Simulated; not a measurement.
C$_{4}$H$_{5}$F$_{3}$ (`FC1CC(F)(F)C1`), 12 atoms. Charge 0, multiplicity 1. All runs use 4 threads of an Intel Xeon Platinum 8259CL on a shared host. Correlated methods freeze the cores.

(1) How many basis functions does each run have, and how long does it take? RKS ωB97M-V/def2-SVP energy; direct RPA on PBE orbitals/def2-TZVPP energy; RHF-MP2/def2-QZVPP energy; RKS ωB97M-V/def2-QZVPP energy; RKS PBE0-D4/def2-QZVPP energy; RKS LC-ωPBE/def2-TZVPP energy; RKS r2SCAN0-D4/def2-TZVPP energy; RHF-CCSD(T)/def2-TZVPP energy; RKS PBE0-D4/def2-TZVP relaxation (7 steps); RKS r2SCAN-D4/def2-TZVPP energy and forces; RKS PBE0-D4/def2-TZVP frequencies; RKS PBE0-D4/def2-SVP energy. (Best estimate.)

Results:

(1) The calculation gave: Other jobs shared the machine, so times are rough.

```
                                level                   job  functions  wall time  peak host memory (GiB)
                 RKS PBE0-D4/def2-SVP                energy        123      1.4 s                    0.49
               RKS LC-ωPBE/def2-TZVPP                energy        287      3.6 s                     0.6
                 RKS ωB97M-V/def2-SVP                energy        123      4.8 s                    0.49
             RKS r2SCAN-D4/def2-TZVPP     energy and forces        287      5.5 s                    0.44
            RKS r2SCAN0-D4/def2-TZVPP                energy        287        6 s                    0.83
direct RPA on PBE orbitals/def2-TZVPP                energy        287        7 s                    0.89
               RKS PBE0-D4/def2-QZVPP                energy        549       11 s                     2.2
               RKS ωB97M-V/def2-QZVPP                energy        549       22 s                     2.7
                RKS PBE0-D4/def2-TZVP  relaxation (7 steps)        247       36 s                    0.78
                   RHF-MP2/def2-QZVPP                energy        549       38 s                     4.7
                RKS PBE0-D4/def2-TZVP           frequencies        247    4.2 min                    0.83
               RHF-CCSD(T)/def2-TZVPP                energy        287    5.8 min                     9.7
```

LC-ωPBE has ω = 0.4 bohr⁻¹.
